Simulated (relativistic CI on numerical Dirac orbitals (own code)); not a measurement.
## No III: what numerical and physical settings do to a radial Dirac CI calculation

Reference input:

```
atom No  Z=102  charge=2  electrons=100
nucleus A=259  rms_radius_fm=5.8989
hamiltonian dirac-coulomb  breit=on  qed=on  c_scale=1
orbitals kli  potential=per-configuration
slater_scale 1
correlation none
mixing on
grid step=0.0125 r_max=107.9
scf mixing=0.4 start=green max_iterations=150 tolerance=2e-08 node_fill=0.05
configurations
  [Rn] 5f14
  [Rn] 5f13 7s
  [Rn] 5f13 6d
end
```

Computed lowest total energy -36645.21486 Ha, first excitation 28005.4 cm⁻¹, 40 SCF steps. Runs with settings changed; * marks those that are bad on purpose (the QED terms keep the true α when c is scaled):

| Changed | Outcome | Lowest level | ΔE (Ha) | First excitation (cm⁻¹) | SCF steps | Message |
| --- | --- | --- | --- | --- | --- | --- |
| grid step 0.03, SCF tolerance 1e-06 | converged | 5f14 1S_0 | 0.000661 | 28005.4 | 33 |  |
| Breit term off, end of the grid at 161.85 bohr, speed of light × 1.25 | converged | 5f14 1S_0 | 1680 | 62740.5 | 39 |  |
| iteration limit 30, start potential previous, SCF mixing 0.1 | converged | 5f14 1S_0 | -3.77e-09 | 28005.4 | 41 |  |
| iteration limit 20 | converged | 5f14 1S_0 | 0 | 28005.4 | 40 |  |
| nuclear radius 5898.9241 fm * | converged | 5f14 1S_0 | 20600 | 998972.9 | 36 |  |
| SCF tolerance 1e-14 * | not converged |  |  |  | 112 | SCF of 1s2 2s2 2p6 3s2 3p6 3d10 4s2 4p6 4d10 4f14 5s2 5p6 5d10 5f13 6s2 6p6 7s did not converge |

With so few configurations and no correlation, terms lie too far apart (by 10 to 50 % near neutrality), their order can be wrong, and levels of other configurations are missing.
